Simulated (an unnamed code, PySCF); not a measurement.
Reaction 2 R1 → P1, each structure at its B3LYP-D3(BJ)/def2-TZVP stationary point, reached from a drawn start (curvature not checked).
R1, N2 (SMILES N#N) (charge 0, multiplicity 1):
```csv
atom,x (Å),y (Å),z (Å)
N,0.0000,0.0000,0.5455
N,0.0000,0.0000,-0.5455
```
P1, N4 (SMILES N#N.N#N) (charge 0, multiplicity 1):
```xyz
4

N     -2.0538     0.0000    -0.5454
N     -2.0538     0.0000     0.5454
N      1.5084     0.0000     0.0000
N      2.5993     0.0000     0.0000
```

P less R. No zero-point or thermal terms. One arrangement of each flexible species, with no search for the lowest. No counterpoise correction.

Codes used: unnamed code (Gaussian orbitals); PySCF for the D3/D4 terms. All values are computed, each at the level named.

What reaction energy does SVWN5/def2-TZVPPD give?

-0.5 kcal/mol

What is the computed reaction energy (B3LYP-D3(BJ)/def2-TZVPPD)?

-0.3 kcal/mol

What is the computed reaction energy (PBE-D3(BJ)/def2-TZVPPD)?

-0.5 kcal/mol

The unnamed code is an electronic-structure program.
